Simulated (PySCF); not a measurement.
Delta-SCF ions had no search for a lower state. Excitations are Tamm–Dancoff values on a coarser integration grid. The basis has no diffuse functions, so Rydberg states are missing or too high.

Cartesian coordinates (Å):
SMILES: S(S)CC
```xyz
10

C     -0.9586    -0.1242    -0.5764
C     -0.4084    -0.0786     0.8374
S      1.0840     0.9617     1.0336
S      2.5278    -0.0860    -0.0008
H     -1.2025     0.8766    -0.9350
H     -0.2316    -0.5666    -1.2587
H     -1.8641    -0.7345    -0.6126
H     -1.1214     0.3811     1.5274
H     -0.1779    -1.0752     1.2133
H      2.3527     0.4457    -1.2280
```
Charge 0, spin multiplicity 1.

**Question.** Predict the HOMO, LUMO, vertical ionisation energy (Delta-SCF), S1–T1 gap (TDA), S1 excitation (TDA), T1 excitation (TDA), HOMO–LUMO gap and S1 oscillator strength from M06-2X/def2-TZVP // B3LYP-D3(BJ)/def2-TZVP run with PySCF.

**Answer.** 
```json
{
  "HOMO": "-8.11 eV",
  "LUMO": "0.32 eV",
  "vertical ionisation energy (Delta-SCF)": "9.23 eV",
  "S1–T1 gap (TDA)": "0.60 eV",
  "S1 excitation (TDA)": "4.68 eV",
  "T1 excitation (TDA)": "4.08 eV",
  "HOMO–LUMO gap": "8.43 eV",
  "S1 oscillator strength": "0.004"
}
```
